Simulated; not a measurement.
Ideal-gas functions of CH$_{4}$BFO$_{2}$, SMILES `OB(O)CF` at 600 K and 1 bar, from a frequency run at PBE0-D4/def2-TZVP.

Molar mass 77.85 g/mol, point group Cs (symmetry number 1), electronic degeneracy 1, moments of inertia 55.721, 142.611, 195.221 u Å². Harmonic wavenumbers (cm⁻¹, unscaled): 70, 200, 397, 421, 429, 515, 584, 779, 896, 931, 1008, 1101, 1257, 1293, 1431, 1448, 1463, 3032, 3071, 3887, 3892.

Use S(trans) = R[1.5 ln M + 2.5 ln T − 1.1517]; rotational temperatures θ = 24.2544 K / I; S(rot) = R[ln(√π/σ · √(T³/θAθBθC)) + 1.5]; for each mode x = 1.438777 ν̃/T, S = R[x/(eˣ − 1) − ln(1 − e⁻ˣ)] and H = RT x/(eˣ − 1); 1 cm⁻¹ = 0.0119627 kJ/mol; R = 8.31446 J/(mol·K).

By hand: the entropy, in J/(mol·K).

Translation 177.7. Rotation: θ = 0.4353, 0.1701, 0.1242 K, giving 116.5. Vibration, mode by mode: 23.16, 14.50, 9.03, 8.58, 8.44, 7.07, 6.16, 4.23, 3.39, 3.17, 2.74, 2.30, 1.71, 1.60, 1.23, 1.19, 1.15, 0.05, 0.04, 0.01, 0.01, in all 99.8. Electronic 0.0. Sum 394.0 J/(mol·K).

By hand: H − E and G − E in kJ/mol, counted from the electronic energy.

Zero-point energy ½ × 28105 × 0.0119627 = 168.1; thermal vibration 31.9; translation, rotation and pV give 4 RT = 20.0. H − E = 220.0 kJ/mol, and G − E = 220.0 − 600 × 394.0/1000 = -16.4 kJ/mol.

Vibration gives 25 % of the entropy, 23.2 J/(mol·K) of it from the mode under 150 cm⁻¹: soft modes count most, and the harmonic formula is weakest for them. The sum counts one conformer and one mirror image; others add a mixing term.

Wall-clock times of runs on this molecule (9 atoms): PBE0-D4/def2-TZVP relaxation, 29 s; PBE0-D4/def2-TZVP vibrational analysis, 2.3 min. They ran on 2 threads of Arm Neoverse V1. The hosts were shared with other jobs. The program was a development build.
